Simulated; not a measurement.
Start from `OB(O)c1ccsc1` and change one atom or group to get `Oc1ccsc1`.

PBE0-D4/def2-TZVP geometries, multiplicity 1. Each molecule was computed in one conformer, which needn't be the lowest.

| property | `OB(O)c1ccsc1` |
| --- | --- |
| LUMO energy (ωB97M-V/def2-TZVPP) / eV | 1.34 |
| HOMO–LUMO gap (PBE/def2-TZVPP) / eV | 4.39 |
| size of the dipole moment (PBE/def2-TZVPP) / D | 1.34 |
| HOMO energy (B3LYP/def2-TZVPP) / eV | -6.75 |
| LUMO energy (PBE0/def2-TZVPP) / eV | -0.71 |
| HOMO–LUMO gap (B3LYP/def2-TZVPP) / eV | 5.85 |

Problem. What does the change do to each property? (Best estimate.)

Solution. Computed: 
```tsv
property	`Oc1ccsc1`	shift
LUMO energy (ωB97M-V/def2-TZVPP) / eV	1.77	0.43
HOMO–LUMO gap (PBE/def2-TZVPP) / eV	4.12	-0.27
size of the dipole moment (PBE/def2-TZVPP) / D	1.00	-0.34
HOMO energy (B3LYP/def2-TZVPP) / eV	-6.13	0.62
LUMO energy (PBE0/def2-TZVPP) / eV	-0.27	0.44
HOMO–LUMO gap (B3LYP/def2-TZVPP) / eV	5.66	-0.19
```

With PBE0 the HOMO rises by 0.65 eV and the LUMO rises by 0.44 eV, so the gap narrows by about 0.21 eV. PBE moves the HOMO by 0.71 eV and ωB97M-V by 0.66 eV. Dipoles are sizes alone; their direction can turn.

B3LYP here is the variant with VWN-RPA as its local correlation; programs differ in this.

Positive LUMOs are unbound, so they and the gaps depend on the basis.

Wall times of runs on species here (10 to 13 atoms): PBE0-D4/def2-TZVPP single point (2 runs), 2.5 to 3.7 s each on 2 to 4 threads, plus one NVIDIA H100 GPU for one of the runs; PBE0-D4/def2-TZVP vibrational analysis, 2.3 min on 4 threads. They ran on AMD EPYC 7R13 or Intel Xeon at 2.6 GHz. The hosts and some GPUs were shared, and the program was a development build.
